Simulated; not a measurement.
Reactions of `BC(C)F`.

Program: an electronic-structure code. Geometries: PBE0-D4/def2-TZVP. ΔE: electronic, gas phase. CBS: MP2 limit from def2 TZ/QZ plus the TZ coupled-cluster correction, frozen cores. This one scheme is used for every species. DFT in def2-TZVPP. For Br, Ge outer-core shells are correlated without core-valence functions, which leaves a few kJ/mol of doubt a bond. Scalar relativity is left out up to krypton. Each species was taken in one conformer, which may not be the lowest. Close contacts that the SMILES don't draw, and that count in the energies: Br···B 2.28 Å in `BC(F)Br`; Al···F 2.07 Å in `CC(F)[BH][AlH2]`.

| reaction | CCSD(T)/CBS(def2) (kJ/mol) |
| --- | --- |
| `BC(C)F` + `C=C=N` → `BC(C)N=C=C` + H–F | -31 |
| `BC(C)F` + HBr → `BC(F)Br` + CH₄ | -12 |
| `BC(C)F` + H₂S → `CC(F)S` + BH₃ | 39 |
| `BC(C)F` → `BC` + `[CH]F` | ? |
| `BC(C)F` + `C#CO` → `BC(F)OC#C` + CH₄ | ? |
| `BC(C)F` → `CB(C)F` | -300 |
| `BC(C)F` + `CC[NH][AlH2]` → `CC(F)[BH][AlH2]` + `CCN` | 101 |
| `BC(C)F` + `O=[C](O)[GeH3]` → `BO[C](=O)[GeH3]` + `CCF` | ? |
| `BC(C)F` + `N=C=N` → `BN=C=N` + `CCF` | -122 |
| `BC(C)F` + `C=C[SiH2]N` → `BN[SiH2]C=C` + `CCF` | -151 |

**Question.** Fill in the missing values. (An estimate is asked.)

**Answer.** The calculation gave: `BC(C)F` → `BC` + `[CH]F`: +361.3 kJ/mol; `BC(C)F` + `C#CO` → `BC(F)OC#C` + CH₄: +29.8 kJ/mol; `BC(C)F` + `O=[C](O)[GeH3]` → `BO[C](=O)[GeH3]` + `CCF`: -116.2 kJ/mol.

Largest T1 diagnostic: 0.018, for `[CH]F`.

Wall times of runs on species here (2 to 14 atoms): PBE0-D4/def2-TZVPP single point (25 runs), 0.15 to 7 s each; PBE0-D4/def2-TZVP vibrational analysis (23 runs), 1.2 s to 5.3 min each. They ran on 2 to 4 threads of various AMD EPYC, Arm Neoverse and Intel Xeon processors (where recorded). Some hosts were shared with other jobs. The program was a development build.
